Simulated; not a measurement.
Results of a calculation; reference values are marked as such.
Species: Ti. Configuration: [Ar] 3d1 4s2 4d1 (not the ground configuration). Level of theory: non-relativistic Kohn-Sham, PBE, spin-unpolarised, spherical densities, point nucleus (a radial shooting solver on a logarithmic mesh with Libxc functionals).

Local quantities along the radius. ELF = 1/(1 + alpha^2) is the electron localisation function; alpha = (tau - tau_W)/tau_unif compares the Pauli kinetic energy density with that of the uniform gas.

```
   r/bohr * ELF (the largest magnitude, 1, reaches the edge; | marks zero)
 0.002282 |                                                      *
 0.003093 |                                                      *
 0.004158 |                                                      *
 0.005635 |                                                      *
 0.007638 |                                                      *
  0.01035 |                                                      *
  0.01392 |                                                      *
  0.01886 |                                                      *
  0.02556 |                                                      *
  0.03437 |                                                      *
  0.04658 |                                                    *
  0.06312 |                                             *
  0.08555 |                        *
    0.115 |              *
   0.1559 |                         *
   0.2113 |                                          *
    0.284 |                                             *
   0.3849 |                               *
   0.5217 |      *
    0.707 |                           *
   0.9506 |                                             *
    1.288 |                                       *
    1.746 |          *
    2.347 |         *
    3.181 |                                     *
    4.312 |           *
    5.843 |*
    7.856 |*
    10.65 |*
    14.43 |*
     19.4 *
    26.29 *
```

On this mesh the ELF has minima near r = 0.12, 0.52, 2.0 bohr, which separate the shells, and maxima near 0.28 (0.84), 0.95 (0.84), 3.2 (0.68).

The run behind this took 0.09 s on one thread (processor not recorded).
